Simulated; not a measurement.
Values are calculated unless marked as measured or tabulated.
Hs3+, configuration [Hg] 5f14 6p5.75 6d4 7s1 6f0.25 (fractional occupations, a model configuration).

Level of theory: Dirac Kohn-Sham, PBE, spin-unpolarised, spherical densities, finite nucleus; open shells fill j = l - 1/2 first; Fermi nuclear charge, rms radius 5.97 fm (estimated from 0.836 A^(1/3) + 0.57 fm) (a radial shooting solver on a logarithmic mesh with Libxc functionals).

Energy parts (eV):
part                       energy
total                 -1166246.63
kinetic                1601191.55
electron-nucleus      -3167608.14
Hartree                 417902.59
exchange-correlation    -17732.63

Orbitals (lengths in bohr, moments of r in powers of bohr; r(90%) holds 90 % of the orbital's charge):
[
 {"orbital": "1s1/2", "occ.": "2", "eigenvalue (eV)": "-173506.0", "r(90%)": "0.0199"},
 {"orbital": "2s1/2", "occ.": "2", "eigenvalue (eV)": "-34655.12", "r(90%)": "0.0695"},
 {"orbital": "2p1/2", "occ.": "2", "eigenvalue (eV)": "-33706.34", "r(90%)": "0.0589"},
 {"orbital": "2p3/2", "occ.": "4", "eigenvalue (eV)": "-24874.39", "r(90%)": "0.0759"},
 {"orbital": "3s1/2", "occ.": "2", "eigenvalue (eV)": "-9206.037", "r(90%)": "0.169"},
 {"orbital": "3p1/2", "occ.": "2", "eigenvalue (eV)": "-8747.313", "r(90%)": "0.161"},
 {"orbital": "3p3/2", "occ.": "4", "eigenvalue (eV)": "-6630.112", "r(90%)": "0.193"},
 {"orbital": "3d3/2", "occ.": "4", "eigenvalue (eV)": "-5910.286", "r(90%)": "0.171"},
 {"orbital": "3d5/2", "occ.": "6", "eigenvalue (eV)": "-5532.005", "r(90%)": "0.179"},
 {"orbital": "4s1/2", "occ.": "2", "eigenvalue (eV)": "-2591.507", "r(90%)": "0.351"},
 {"orbital": "4p1/2", "occ.": "2", "eigenvalue (eV)": "-2370.053", "r(90%)": "0.349"},
 {"orbital": "4p3/2", "occ.": "4", "eigenvalue (eV)": "-1775.985", "r(90%)": "0.407"},
 {"orbital": "4d3/2", "occ.": "4", "eigenvalue (eV)": "-1429.918", "r(90%)": "0.405"},
 {"orbital": "4d5/2", "occ.": "6", "eigenvalue (eV)": "-1330.301", "r(90%)": "0.420"},
 {"orbital": "4f5/2", "occ.": "6", "eigenvalue (eV)": "-875.0914", "r(90%)": "0.405"},
 {"orbital": "4f7/2", "occ.": "8", "eigenvalue (eV)": "-846.2524", "r(90%)": "0.412"},
 {"orbital": "5s1/2", "occ.": "2", "eigenvalue (eV)": "-666.1805", "r(90%)": "0.688"},
 {"orbital": "5p1/2", "occ.": "2", "eigenvalue (eV)": "-569.5528", "r(90%)": "0.707"},
 {"orbital": "5p3/2", "occ.": "4", "eigenvalue (eV)": "-404.9866", "r(90%)": "0.826"},
 {"orbital": "5d3/2", "occ.": "4", "eigenvalue (eV)": "-263.9948", "r(90%)": "0.899"},
 {"orbital": "5d5/2", "occ.": "6", "eigenvalue (eV)": "-240.2379", "r(90%)": "0.938"},
 {"orbital": "5f5/2", "occ.": "6", "eigenvalue (eV)": "-77.6659", "r(90%)": "1.21"},
 {"orbital": "5f7/2", "occ.": "8", "eigenvalue (eV)": "-73.1609", "r(90%)": "1.24"},
 {"orbital": "6s1/2", "occ.": "2", "eigenvalue (eV)": "-136.4654", "r(90%)": "1.45"},
 {"orbital": "6p1/2", "occ.": "2", "eigenvalue (eV)": "-103.8474", "r(90%)": "1.58"},
 {"orbital": "6p3/2", "occ.": "3.75", "eigenvalue (eV)": "-72.8255", "r(90%)": "1.92"},
 {"orbital": "6d3/2", "occ.": "4", "eigenvalue (eV)": "-36.2945", "r(90%)": "2.58"},
 {"orbital": "6d5/2", "occ.": "0", "eigenvalue (eV)": "-33.7601", "r(90%)": "2.72"},
 {"orbital": "6f5/2", "occ.": "0.25", "eigenvalue (eV)": "-11.3991", "r(90%)": "5.96"},
 {"orbital": "6f7/2", "occ.": "0", "eigenvalue (eV)": "-11.3137", "r(90%)": "6.02"},
 {"orbital": "7s1/2", "occ.": "1", "eigenvalue (eV)": "-33.9597", "r(90%)": "3.36"}
]

The highest occupied level is 6f5/2 at -11.399 eV. The configuration is held as typed, so some empty levels lie below it. Summed over all electrons, <r^2> = 58.11 bohr^2, which gives a Langevin (diamagnetic) susceptibility term of -46 x 10^-6 cm^3/mol. The density falls to 0.001 e/bohr^3 at r = 3.89 bohr. The electron density at the nucleus is 2.46e+07 e/bohr^3.

Cost: the calculation behind this took 0.22 s on one thread of Intel Xeon Platinum 8375C. The host was shared with other jobs.
